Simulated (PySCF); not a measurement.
# What settings do to a single point of Ra(CCH)2

The sound run of Ra(CCH)2 (singlet) uses PySCF 2.14.0, RKS TPSS, Ra CRENBL with ECP78, C def2-SVP, H def2-SVP; non-relativistic Hamiltonian with scalar-relativistic core potentials where named; density fitting; no spin-orbit coupling, grid (50, 194), threshold 1e-8 Eh and 55 cycles, at the relaxed geometry:

```xyz
7

Ra   -1.6244    0.3407    0.0000
C    -0.2246    0.0471    2.3037
C     0.3207   -0.0673    3.4143
H     0.8082   -0.1696    4.3721
C    -0.2246    0.0471   -2.3037
C     0.3207   -0.0673   -3.4143
H     0.8082   -0.1696   -4.3721
```

There Ra1 has a Mulliken charge of 1.18 e and the dipole about the centre of mass is 7.43 D. Each run below changes one thing and starts from free metal ions and neutral atoms unless it says otherwise; with 55 cycles, smearing, a level shift and second-order steps follow where DIIS fails, and their cycles count. Energy shifts count from the sound run.

```json
{"change": "charge changed by +1, spin kept, limit 84 cycles", "outcome": "refused", "cycles": "–", "energy shift (eV)": "–", "largest force component (eV/Å)": "–", "charge on Ra1 (e)": "–", "dipole about the centre of mass (D)": "–"}
{"change": "grid (15, 26)", "outcome": "converged", "cycles": "11", "energy shift (eV)": "1.06", "largest force component (eV/Å)": "0.48", "charge on Ra1 (e)": "1.17", "dipole about the centre of mass (D)": "7.44"}
{"change": "start from a density of up to 30 smeared cycles (not counted)", "outcome": "converged", "cycles": "8", "energy shift (eV)": "0.0000", "largest force component (eV/Å)": "0.01", "charge on Ra1 (e)": "1.18", "dipole about the centre of mass (D)": "7.44"}
```

Q: How does the run with this change end: all coordinates × 0.94?

A: outcome converged, cycles 11, energy shift (eV) 0.98, largest force component (eV/Å) 6.22, charge on Ra1 (e) 1.16, dipole about the centre of mass (D) 6.37.

Unsound on purpose, so not properties of the compound: grid (15, 26).

Forces carry noise of the integration grid, about 0.01 to 0.03 eV/Å.

No frequency check is given that shows the relaxed geometry to be a minimum.

Timing: 5 of the runs behind this (PySCF; inputs of 7 atoms) took 2.6 s to 2.3 min of wall time each (median 5.4 s), on 2 threads of Arm Neoverse V1. The hosts were shared with other jobs.
